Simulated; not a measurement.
Reactions of `[NH2][Al]([NH2])[O][SiH3]`.

Program: an electronic-structure code. Geometries: PBE0-D4/def2-TZVP. ΔE: electronic, gas phase. CBS: MP2 limit from def2 TZ/QZ plus the TZ coupled-cluster correction, frozen cores. This one scheme is used for every species. DFT in def2-TZVPP. B3LYP here is the variant with VWN-RPA as its local correlation; programs differ in this. def2 core potentials past Kr. For Se, Sn outer-core shells are correlated without core-valence functions, which leaves a few kJ/mol of doubt a bond. Scalar relativity is left out up to krypton. Each species was taken in one conformer, which may not be the lowest.

```csv
reaction,ωB97M-V (eV),CCSD/CBS(def2) (eV),PBE0-D4 (eV),B3LYP-D4 (eV)
`[NH2][Al]([NH2])[O][SiH3]` + `CO[Si](O)(O)O` → `CO[Si](O)(O)O[SiH3]` + `[NH2][Al]([NH2])[OH]`,0.03,0.02,0.03,0.01
`[NH2][Al]([NH2])[O][SiH3]` + `O[SiH2][SiH2]O` → `O[SiH2][SiH2]O[SiH3]` + `[NH2][Al]([NH2])[OH]`,0.13,0.12,0.12,0.10
`[NH2][Al]([NH2])[O][SiH3]` + `[OH][SnH3]` → `[SiH3][O][SnH3]` + `[NH2][Al]([NH2])[OH]`,0.09,0.08,0.10,0.11
`[NH2][Al]([NH2])[O][SiH3]` + `BOC` → `BOC[SiH3]` + `[NH2][Al]([NH2])[OH]`,1.35,1.41,1.30,1.39
`[NH2][Al]([NH2])[O][SiH3]` + `N#CO` → `N#CO[SiH3]` + `[NH2][Al]([NH2])[OH]`,0.24,0.23,0.25,0.24
`[NH2][Al]([NH2])[O][SiH3]` + `O=C(O)[SeH]` → `O=C([SeH])O[SiH3]` + `[NH2][Al]([NH2])[OH]`,0.36,0.36,0.37,0.37
`[NH2][Al]([NH2])[O][SiH3]` + HCl → `[NH2][Al]([NH2])[Cl]` + `O[SiH3]`,-0.10,-0.07,-0.14,-0.05
`[NH2][Al]([NH2])[O][SiH3]` + CH₃OH → `C[O][Al]([NH2])[NH2]` + `O[SiH3]`,0.34,0.37,0.34,0.35
```

Question: Give the CCSD(T)/CBS values in the same order. (Best estimate.)

Answer: Computed: 0.02, 0.11, 0.07, 1.37, 0.22, 0.33, -0.08, 0.36 eV.

Largest T1 diagnostic: 0.014, for `N#CO`.

Wall times of runs on species here (2 to 15 atoms): PBE0-D4/def2-TZVPP single point (19 runs), 0.2 to 5.5 s each on 2 to 4 threads, plus one NVIDIA H100 GPU for one of the runs; PBE0-D4/def2-TZVP vibrational analysis (17 runs), 1.5 s to 4 min each on 2 to 4 threads. They ran on various AMD EPYC, Arm Neoverse and Intel Xeon processors (where recorded). Some hosts and some GPUs were shared, and the program was a development build.
